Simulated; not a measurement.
Values are calculated unless marked as measured or tabulated.
Ni1.5+, 26.5 electrons, occupied as [Ar] 3d(up 4.25, down 4.25) (fractional occupations, a model configuration). Level of theory: non-relativistic Kohn-Sham, PBEsol, spin-polarised, spherical densities, point nucleus (a radial shooting solver on a logarithmic mesh with Libxc functionals).

X-ray form factor f0, the Fourier transform of the density (f0(0) = 26.5):

sin(theta)/lambda (1/angstrom)  f0 (electrons)
0.05                                    26.178
0.1                                     25.269
0.15                                    23.915
0.2                                     22.289
0.25                                    20.545
0.3                                     18.798
0.4                                     15.569
0.5                                     12.907
0.6                                     10.860
0.8                                      8.271
1                                        6.914
1.25                                     5.896
1.5                                      5.069
2                                        3.579

Run time: the calculation behind this took 0.13 s on one thread (processor not recorded).
